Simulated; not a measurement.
Results of a calculation; reference values are marked as such.
Species: Rn46+. Configuration: [Kr] 4d4. Level of theory: scalar-relativistic Kohn-Sham, SCAN, spin-polarised, spherical densities, finite nucleus; open shells are filled with parallel spins first (spin-orbit coupling, left out, can overturn this in heavy ions); meta-GGA in the generalised Kohn-Sham scheme; Fermi nuclear charge, rms radius 5.6915 fm (a radial shooting solver on a logarithmic mesh with Libxc functionals).

Radial electron density D(r) = 4 pi r^2 rho(r):

r (bohr),D(r) (e/bohr),spin D(r)
0.0006575,8.603,-0.0000242
0.0007413,10.23,-0.0000287
0.0008358,12.15,-0.0000340
0.0009424,14.39,-0.0000402
0.001063,17.00,-0.0000474
0.001198,20.02,-0.0000556
0.001351,23.51,-0.0000651
0.001523,27.51,-0.0000759
0.001717,32.07,-0.0000881
0.001936,37.21,-0.000102
0.002165,42.57,-0.000116
0.002442,48.91,-0.000132
0.002753,55.84,-0.000150
0.003104,63.31,-0.000168
0.0035,71.23,-0.000187
0.003946,79.44,-0.000204
0.004449,87.74,-0.000217
0.005016,95.85,-0.000222
0.005656,103.5,-0.000208
0.006377,110.2,-0.000161
0.00719,115.7,-0.0000466
0.008106,119.6,0.000192
0.00914,121.7,0.000664
0.01031,121.8,0.00157
0.01162,120.0,0.00327
0.0131,116.9,0.00641
0.01477,113.1,0.0123
0.01665,109.7,0.0224
0.01878,108.0,0.0404
0.02117,109.2,0.0714
0.02387,114.0,0.124
0.0267,122.0,0.203
0.0301,133.4,0.337
0.03394,146.1,0.548
0.03827,157.3,0.865
0.04315,164.0,1.32
0.04865,164.2,1.95
0.05485,157.4,2.76
0.06185,145.8,3.72
0.06973,133.7,4.75
0.07862,126.1,5.69
0.08864,126.4,6.28
0.09995,134.1,6.25
0.1127,144.5,5.42
0.1271,149.8,3.80
0.1433,143.5,1.81
0.1615,124.3,0.250
0.1821,97.69,0.0803
0.2053,73.17,2.00
0.2315,58.35,5.84
0.261,54.30,10.5
0.2943,55.37,14.3
0.3292,54.12,15.7
0.3712,46.30,14.2
0.4185,33.16,10.7
0.4718,19.47,6.59
0.532,9.209,3.30
0.5998,3.449,1.32
0.6763,1.002,0.415
0.7625,0.2203,0.0993
0.8597,0.03565,0.0176
0.9694,0.004111,0.00222
1.093,0.0003251,0.000193

D(r) has 4 maxima, at r = 0.00974, 0.0460, 0.127, 0.304 bohr, and minima at 0.0191, 0.0831, 0.261 bohr, inside which lie 1.85, 10.91, 29.41 electrons.

The calculation behind this took 0.18 s (wall time) on one thread (processor not recorded).
